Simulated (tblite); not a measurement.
Compound: C2H11NSi4.
Atom-mapped SMILES: `[N:1]#[C:2][SiH2:3][SiH2:4][CH2:5][SiH2:6][SiH3:7]` (hydrogens: H8, H9 on Si3; H10, H11 on Si4; H12, H13 on C5; H14, H15 on Si6; H16, H17, H18 on Si7)

The geometry is computed with GFN2-xTB (gas phase).

Question: Give the optimised bond lengths and angles.

Answer: 
```csv
bond,length (Å)
N1≡C2,1.147
C2–Si3,1.868
Si3–Si4,2.315
Si4–C5,1.901
C5–Si6,1.910
Si6–Si7,2.310
"Si3–H8, Si3–H9",1.468
"Si4–H10, Si4–H11",1.472
"C5–H12, C5–H13",1.092
"Si6–H14, Si6–H15",1.473
"Si7–H16, Si7–H17, Si7–H18",1.466
```

Bonds in one row agree within 0.01 Å and their mean is given. A selection of angles:
```csv
angle,degrees
N1–C2–Si3,176.9
C2–Si3–Si4,108.0
C2–Si3–H8,102.9
Si4–Si3–H8,116.6
H8–Si3–H9,107.4
Si3–Si4–C5,110.7
Si3–Si4–H10,110.8
C5–Si4–H10,108.9
H10–Si4–H11,106.3
Si4–C5–Si6,116.2
Si4–C5–H12,108.9
Si6–C5–H12,108.8
Si6–C5–H13,108.1
H12–C5–H13,105.9
C5–Si6–Si7,110.5
C5–Si6–H14,106.5
Si7–Si6–H14,113.2
H14–Si6–H15,105.2
Si6–Si7–H16,112.3
Si6–Si7–H18,112.9
H16–Si7–H17,106.2
H16–Si7–H18,106.8
```

Torsions: C2–Si3–Si4–C5 25° (synperiplanar); Si3–Si4–C5–Si6 62° (synclinal); Si4–C5–Si6–Si7 176° (antiperiplanar). The mirror-image conformer, all signs reversed, is as good.

Si7 (SiH3 silicon) is tetrahedral (angles from 106.2° to 112.9°). The 3 C–Si bonds span 1.868 Å (C2–Si3, drawn single) to 1.910 Å (C5–Si6, drawn single), a spread of 0.042 Å. Si6 (SiH2 silicon) is distorted tetrahedral (angles from 105.2° to 114.1°). Si4 (SiH2 silicon) is tetrahedral (angles from 106.3° to 110.9°). Si3 (SiH2 silicon) is distorted tetrahedral (angles from 102.9° to 116.9°).

Point group: C1 (no symmetry element, even within 0.4 Å). Its lowest GFN2-xTB frequency is 12 cm⁻¹, too small to tell a flat minimum from a shallow saddle. The numbers are those of one conformer. 3 starts were optimised and ended at 0.00, 0.54 and 0.71 kcal/mol (GFN2-xTB); the lowest of these is shown.

On Arm Neoverse N1, one thread, shared host with 64 logical CPUs at a one-minute load of 60, this took 2.2 s. These figures are those of the optimisation.
